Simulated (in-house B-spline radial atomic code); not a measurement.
Orbital energies and mean radii along the 13-electron series, configuration [Ne] 3s2 3p1. The effective charge is n√(-2ε), a non-relativistic measure. Computed with a radial B-spline atomic code at the basis-set limit: Dirac-Hartree-Fock, average of the configuration, finite nuclei.

```json
{"ion": "Pt65+", "Z": "78", "energy of 2s1/2 (Eh)": "-711.33", "mean radius of 2s1/2 (bohr)": "0.070629", "energy of 1s1/2 (Eh)": "-3107.68", "mean radius of 1s1/2 (bohr)": "0.017137", "energy of 2p3/2 (Eh)": "-625.67", "mean radius of 2p3/2 (bohr)": "0.06632", "effective charge of 2s1/2": "75.436"}
{"ion": "Au66+", "Z": "79", "energy of 2s1/2 (Eh)": "-733.96", "mean radius of 2s1/2 (bohr)": "0.069421", "energy of 1s1/2 (Eh)": "-3199.35", "mean radius of 1s1/2 (bohr)": "0.016854", "energy of 2p3/2 (Eh)": "-643.86", "mean radius of 2p3/2 (bohr)": "0.065379", "effective charge of 2s1/2": "76.627"}
{"ion": "Hg67+", "Z": "80", "energy of 2s1/2 (Eh)": "-757.07", "mean radius of 2s1/2 (bohr)": "0.06824", "energy of 1s1/2 (Eh)": "-3292.78", "mean radius of 1s1/2 (bohr)": "0.016578", "energy of 2p3/2 (Eh)": "-662.31", "mean radius of 2p3/2 (bohr)": "0.064462", "effective charge of 2s1/2": "77.824"}
{"ion": "Tl68+", "Z": "81", "energy of 2s1/2 (Eh)": "-780.68", "mean radius of 2s1/2 (bohr)": "0.067084", "energy of 1s1/2 (Eh)": "-3388.03", "mean radius of 1s1/2 (bohr)": "0.016307", "energy of 2p3/2 (Eh)": "-681.04", "mean radius of 2p3/2 (bohr)": "0.063568", "effective charge of 2s1/2": "79.028"}
{"ion": "Pb69+", "Z": "82", "energy of 2s1/2 (Eh)": "-804.79", "mean radius of 2s1/2 (bohr)": "0.065953", "energy of 1s1/2 (Eh)": "-3485.09", "mean radius of 1s1/2 (bohr)": "0.016042", "energy of 2p3/2 (Eh)": "-700.04", "mean radius of 2p3/2 (bohr)": "0.062697", "effective charge of 2s1/2": "80.239"}
{"ion": "Bi70+", "Z": "83", "energy of 2s1/2 (Eh)": "-829.42", "mean radius of 2s1/2 (bohr)": "0.064846", "energy of 1s1/2 (Eh)": "-3584.03", "mean radius of 1s1/2 (bohr)": "0.015782", "energy of 2p3/2 (Eh)": "-719.32", "mean radius of 2p3/2 (bohr)": "0.061848", "effective charge of 2s1/2": "81.458"}
{"ion": "Po71+", "Z": "84", "energy of 2s1/2 (Eh)": "?", "mean radius of 2s1/2 (bohr)": "?", "energy of 1s1/2 (Eh)": "?", "mean radius of 1s1/2 (bohr)": "?", "energy of 2p3/2 (Eh)": "?", "mean radius of 2p3/2 (bohr)": "?", "effective charge of 2s1/2": "?"}
{"ion": "At72+", "Z": "85", "energy of 2s1/2 (Eh)": "?", "mean radius of 2s1/2 (bohr)": "?", "energy of 1s1/2 (Eh)": "?", "mean radius of 1s1/2 (bohr)": "?", "energy of 2p3/2 (Eh)": "?", "mean radius of 2p3/2 (bohr)": "?", "effective charge of 2s1/2": "?"}
{"ion": "Rn73+", "Z": "86", "energy of 2s1/2 (Eh)": "-906.51", "mean radius of 2s1/2 (bohr)": "0.061659", "energy of 1s1/2 (Eh)": "-3892.29", "mean radius of 1s1/2 (bohr)": "0.015031", "energy of 2p3/2 (Eh)": "-778.8", "mean radius of 2p3/2 (bohr)": "0.05942", "effective charge of 2s1/2": "85.159"}
```

Fill in the row of Po71+.

energy of 2s1/2 (Eh): -854.57; mean radius of 2s1/2 (bohr): 0.063762; energy of 1s1/2 (Eh): -3684.85; mean radius of 1s1/2 (bohr): 0.015527; energy of 2p3/2 (Eh): -738.87; mean radius of 2p3/2 (bohr): 0.061019; effective charge of 2s1/2: 82.684.

Fill in the row of At72+.

energy of 2s1/2 (Eh): -880.28; mean radius of 2s1/2 (bohr): 0.062699; energy of 1s1/2 (Eh): -3787.67; mean radius of 1s1/2 (bohr): 0.015276; energy of 2p3/2 (Eh): -758.7; mean radius of 2p3/2 (bohr): 0.06021; effective charge of 2s1/2: 83.918.

How does the screening of 2s1/2 change?

Z less the effective charge goes from 2.56 at Z = 78 to 0.84 at Z = 86; as the effective charge is taken from the energy by the non-relativistic formula, relativistic binding enters this too.

Run times: 9 timed runs behind this took 0.28 to 0.76 s of wall time each (median 0.41 s), on one thread (processor not recorded).
